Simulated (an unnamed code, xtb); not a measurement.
One start relaxed at several levels (xtb for GFN2-xTB, else the unnamed code in def2-TZVP; the unnamed code runs restricted): Ge2H10Si2 (intended: SMILES [SiH3][SiH]([GeH3])[GeH3]), positions of Si2 and Ge3 exchanged.

```xyz
14

Si    -2.1217    -0.1647    -0.0323
Si     1.1555    -1.4630     1.1024
Ge    -0.0398     0.4253     0.5122
Ge     0.9681     1.4263    -1.3113
H     -2.7628    -0.8106     1.1225
H     -2.0774    -1.1053    -1.1616
H     -2.8824     1.0329    -0.4176
H     -0.0698     1.3665     1.6411
H      0.4748    -2.1418     2.3181
H      1.1782    -2.4449    -0.0964
H      2.6055    -1.0581     1.4710
H      2.4182     1.8278    -0.9400
H      0.1615     2.6865    -1.7155
H      0.9920     0.4231    -2.4925
```
Charge 0, spin multiplicity 1.

Bonds are judged by distance (1.2 times the sum of covalent radii, 1.32 for bridging hydrogen, 1.5 where pieces are held stiffly; atoms across a flat four-ring of two O, N, S or halogen bridges, and doubly bridged s-block atoms, are not joined).

| level | first stationary point | lowering from it (kcal/mol) | final structure | point group | Ge–Ge bonds (Å) | Ge–Si bonds (Å) | Ge–H bonds (Å) | lowest mode (cm⁻¹) | rough cost (core-s, shared machine) |
|---|---|---|---|---|---|---|---|---|---|
| GFN2-xTB | minimum | 0.0 | [SiH3][GeH]([SiH3])[GeH3] | Cs | 2.406 | 2.359 to 2.360 | 1.506 to 1.534 | 34 | - |
| PBE | minimum | 0.0 | [SiH3][GeH]([SiH3])[GeH3] | Cs | 2.445 | 2.394 | 1.548 to 1.555 | 60 | 500 |
| PBE0 | minimum | 0.0 | [SiH3][GeH]([SiH3])[GeH3] | Cs | (withheld) | (withheld) | (withheld) | 64 | 1000 |

### Question
Estimate the withheld PBE0 entries.

### Answer

- PBE0, Ge–Ge bonds (Å): 2.430
- PBE0, Ge–Si bonds (Å): 2.382
- PBE0, Ge–H bonds (Å): 1.538 to 1.544

GFN2-xTB: The intended structure (SMILES [SiH3][SiH]([GeH3])[GeH3]) lies 19.4 kcal/mol higher at this level.
PBE: The intended structure (SMILES [SiH3][SiH]([GeH3])[GeH3]) lies 5.32 kcal/mol higher at this level.
PBE0: The intended structure (SMILES [SiH3][SiH]([GeH3])[GeH3]) lies 5.63 kcal/mol higher at this level.
